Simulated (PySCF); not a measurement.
These are PySCF 2.14.0 with TPSSh-D3(BJ)/def2-TZVP // BP86-D3(BJ)/def2-SVP values and carry that method's errors. All species are isolated molecules in the gas phase. One relaxed conformer stands for a flexible species; it need not be the lowest. 

Reference species: [Ti(OCH3)4] (neutral, multiplicity 1).

- LUMO: -1.31 eV
- coordination number: 4
- mean distance from the central atom to its bonded neighbours: 1.803 Å
- HOMO–LUMO gap: 5.54 eV

Changed species: [Mo(=O)2(OCH3)2] (M = Mo, dioxo; the reference has M = Ti).

**Question.** What does the change do to the LUMO, coordination number, mean distance from the central atom to its bonded neighbours and HOMO–LUMO gap?

**Answer.** the LUMO falls by 1.26 eV, to -2.57 eV; the coordination number is nearly the same; the mean distance from the central atom to its bonded neighbours decreases by 0.014 Å, to 1.789 Å; the HOMO–LUMO gap falls by 0.35 eV, to 5.19 eV.
